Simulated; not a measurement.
Results of a calculation; reference values are marked as such.
Q: Species: Ac10+. Configuration: [Xe] 4f14 5d10 6s1. Level of theory: scalar-relativistic Kohn-Sham, SCAN, spin-polarised, spherical densities, finite nucleus; open shells are filled with parallel spins first (spin-orbit coupling, left out, can overturn this in heavy ions); meta-GGA in the generalised Kohn-Sham scheme; Fermi nuclear charge, rms radius 5.6697 fm (a radial shooting solver on a logarithmic mesh with Libxc functionals). Some entries of the table are withheld. Estimate them.

| orbital | occ. | eigenvalue (Ry) | <r^2> (bohr^2) | <r> (bohr) |
|---|---|---|---|---|
| 1s up | 1 | -7882.253 | 0.0002873 | 0.01433 |
| 1s down | 1 | -7882.244 | 0.0002873 | 0.01433 |
| 2s up | 1 | -1465.694 | 0.004307 | 0.06018 |
| 2s down | 1 | -1465.689 | 0.004307 | 0.06018 |
| 2p up | 3 | -1232.703 | 0.003790 | 0.05561 |
| 2p down | 3 | -1232.697 | 0.003790 | 0.05561 |
| 3s up | 1 | -373.9205 | 0.02757 | 0.1551 |
| 3s down | 1 | -373.9173 | 0.02757 | 0.1551 |
| 3p up | 3 | -308.3636 | 0.02924 | 0.1587 |
| 3p down | 3 | -308.3598 | 0.02924 | 0.1587 |
| 3d up | 5 | -248.2744 | 0.02434 | 0.1443 |
| 3d down | 5 | -248.2695 | 0.02434 | 0.1443 |
| 4s up | 1 | -100.7406 | 0.1284 | 0.3375 |
| 4s down | 1 | -100.7370 | 0.1284 | 0.3375 |
| 4p up | 3 | -79.20206 | 0.1487 | 0.3619 |
| 4p down | 3 | -79.19851 | 0.1487 | 0.3619 |
| 4d up | 5 | -56.39158 | 0.1635 | 0.3769 |
| 4d down | 5 | -56.38538 | 0.1635 | 0.3769 |
| 4f up | 7 | -31.94733 | 0.1682 | 0.3781 |
| 4f down | 7 | -31.93793 | 0.1681 | 0.3781 |
| 5s down | 1 | -29.08140 | 0.5684 | 0.7137 |
| 5s up | 1 | -29.07855 | 0.5679 | 0.7133 |
| 5p down | 3 | -22.55031 | 0.7129 | 0.7980 |
| 5p up | 3 | -22.54913 | 0.7140 | 0.7985 |
| 5d up | 5 | -15.29085 | (1) | 0.9338 |
| 5d down | 5 | -15.26078 | (2) | 0.9291 |
| 6s up | 1 | -11.49635 | 2.308 | 1.445 |

A: 
(1) 5d up <r^2> (bohr^2): 0.9855
(2) 5d down <r^2> (bohr^2): 0.9745

The calculation behind this took 0.24 s (wall time) on one thread (processor not recorded).
